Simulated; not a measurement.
Zn(nPr)2 (C₆H₁₄Zn). Total charge 0; singlet. Geometry r2SCAN-D4/def2-SVP; atoms count from 1.

```
atom   x (Å)   y (Å)   z (Å)
  C1  -1.647   1.042   0.027
  C2  -1.760   2.092  -1.086
  C3  -3.060   2.893  -1.032
  C4   1.644  -1.044  -0.028
  C5   1.761  -2.092   1.087
  C6   3.062  -2.891   1.033
 Zn7  -0.002  -0.002   0.000
  H8  -1.739   1.538   1.014
  H9  -2.511   0.350  -0.028
 H10  -1.681   1.606  -2.077
 H11  -0.906   2.792  -1.036
 H12  -3.152   3.428  -0.072
 H13  -3.119   3.640  -1.841
 H14  -3.935   2.229  -1.123
 H15   2.507  -0.351   0.024
 H16   1.735  -1.542  -1.014
 H17   0.907  -2.794   1.040
 H18   1.682  -1.604   2.077
 H19   3.936  -2.225   1.121
 H20   3.123  -3.637   1.843
 H21   3.154  -3.427   0.073
```

Another isomer (singlet) lies 0.32 eV lower at PBE0-D4/def2-TZVP; other spin states weren't run for this one.

Question: Estimate the Mulliken populations from the PBE0/def2-TZVP orbitals of the program.

Answer: 
| atom | charge (e) | d electrons |
| --- | --- | --- |
| C1 | -0.35 | – |
| C2 | -0.23 | – |
| C3 | -0.35 | – |
| C4 | -0.35 | – |
| C5 | -0.23 | – |
| C6 | -0.35 | – |
| Zn7 | 0.33 | 9.99 |
| H8 | 0.11 | – |
| H9 | 0.11 | – |
| H10 | 0.10 | – |
| H11 | 0.10 | – |
| H12 | 0.11 | – |
| H13 | 0.12 | – |
| H14 | 0.11 | – |
| H15 | 0.11 | – |
| H16 | 0.11 | – |
| H17 | 0.10 | – |
| H18 | 0.10 | – |
| H19 | 0.11 | – |
| H20 | 0.12 | – |
| H21 | 0.11 | – |
Mulliken values depend strongly on the basis.

Question: And the Mayer bond orders between heavy atoms (over 0.3)?

Answer: C1–Zn7 0.86 (1.95 Å); C4–Zn7 0.86 (1.95 Å); C1–C2 1.04 (1.53 Å); C2–C3 1.00 (1.53 Å); C4–C5 1.04 (1.53 Å); C5–C6 1.00 (1.53 Å).
